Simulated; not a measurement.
A set of 12 reactions (substitution), with CCSD(T)/CBS values in kJ/mol:

```
                                                                                reaction     ΔE
                                         `C=CCOC(C)=O` + `BNCO` → `BNCOC=C` + `COC(C)=O`   29.1
                                  `O=C[O][GeH3]` + `OB(O)S` → `O=COB(O)S` + `[OH][GeH3]`   27.6
                                          `C[O][Sn][F]` + `NBS` → `CNBS` + `[OH][Sn][F]`  -15.2
                                     `N=C[SiH2][SeH]` + `OCF` → `N=COCF` + `[SiH3][SeH]`   27.0
                               `O[CH]([SiH3])[SnH3]` + H–F → `F[CH]([SiH3])[SnH3]` + H₂O    4.9
                                      `BNC(O)F` + `[OH][GeH3]` → `OC(F)[O][GeH3]` + `BN`  -18.0
                           `C[S][Au]` + `[NH2][GeH2][F]` → `C[NH][GeH2][F]` + `[SH][Au]`   26.0
`CB(C)N[SiH3]` + `[CH3][Ge]([OH])([OH])[OH]` → `C[O][Ge]([CH3])([OH])[OH]` + `CBN[SiH3]`  102.9
                `CC(C)(C)[Te][Si](Cl)(Cl)Cl` + H₂S → `CC(C)(C)S` + `Cl[Si](Cl)(Cl)[TeH]`   22.1
                      `CCCC(C)CC` + `[F][Ga]([F])[SH]` → `C[S][Ga]([F])[F]` + `CCCC(C)C`   13.8
                                                `OC1=CCO1` + H₂Te → `[TeH]C1=CCO1` + H₂O  -15.5
                                                         `BCCN` + `CBO` → `CBOCN` + `BC`   23.0
```

Gas-phase electronic energies from the program, PBE0-D4/def2-TZVP geometries. CCSD(T)/CBS is the MP2 limit (def2-TZVPP, def2-QZVPP) plus CCSD(T) − MP2 in def2-TZVPP, frozen cores. This one scheme is used for every species. Functionals use def2-TZVPP. B3LYP here is the variant with VWN-RPA as its local correlation; programs differ in this. Elements past krypton have def2 core potentials. For Au, Ga, Ge, Se, Sn, Te outer-core shells are correlated without core-valence functions, which leaves a few kJ/mol of doubt a bond. Scalar relativity is left out up to krypton. Each species was taken in one conformer, which may not be the lowest.

Problem. Give the mean, mean absolute and largest difference (level minus CCSD(T)/CBS, kJ/mol) for: PBE-D4, B3LYP-D4, ωB97X-V, ωB97M-V, B2PLYP, PBE, B3LYP, HF/def2-TZVPP, CCSD/def2-TZVPP, CCSD(T)/def2-TZVPP, HF/def2-QZVPP, HF/CBS(def2), MP2/CBS(def2), CCSD/CBS(def2). (An estimate is asked.)

Solution. Computed: 
```tsv
level	mean	mean absolute	largest
PBE-D4	-1.4	5.2	15.5
B3LYP-D4	-2.4	6.2	16.0
ωB97X-V	-2.8	7.5	24.1
ωB97M-V	-1.4	5.7	21.1
B2PLYP	-2.2	5.5	14.9
PBE	-2.4	6.8	20.2
B3LYP	-3.8	8.7	24.0
HF/def2-TZVPP	-4.8	13.7	42.5
CCSD/def2-TZVPP	-0.5	4.1	14.7
CCSD(T)/def2-TZVPP	-0.3	2.7	9.4
HF/def2-QZVPP	-5.0	13.5	41.0
HF/CBS(def2)	-5.0	13.5	40.8
MP2/CBS(def2)	1.7	4.2	-11.5
CCSD/CBS(def2)	-0.2	1.6	-5.5
```

The largest T1 diagnostic in the set is 0.025, for `[SH][Au]` (customary mark 0.02).

CCSD(T)/CBS is a level of theory with its own doubt, and the functionals carry their triple-zeta basis error, so these figures describe this set and don't rank the functionals.

Wall-clock times of runs on species here (2 to 23 atoms): PBE-D4/def2-TZVPP single point (46 runs), 0.2 to 8.5 s each on 2 to 6 threads, plus one NVIDIA H100 GPU for 5 of the runs; B3LYP-D4/def2-TZVPP single point (46 runs), 0.25 to 9 s each on 2 to 6 threads, plus one NVIDIA H100 GPU for 5 of the runs; B97M-V/def2-TZVPP single point (37 runs), 0.45 to 27 s each on 2 to 6 threads, plus one NVIDIA H100 GPU for 2 of the runs; wB97M-V/def2-TZVPP single point (46 runs), 0.55 to 16 s each on 2 to 6 threads, plus one NVIDIA H100 GPU for 5 of the runs; PBE0-D4/def2-TZVP relaxation (46 runs), 0.6 to 88 s each on 2 to 6 threads, plus one NVIDIA H100 GPU for 5 of the runs; PBE0-D4/def2-TZVP vibrational analysis (35 runs), 0.8 s to 6.5 min each on 2 to 4 threads. They ran on various AMD EPYC, Arm Neoverse and Intel Xeon processors (where recorded). Some hosts and some GPUs were shared with other jobs. The program was a development build.
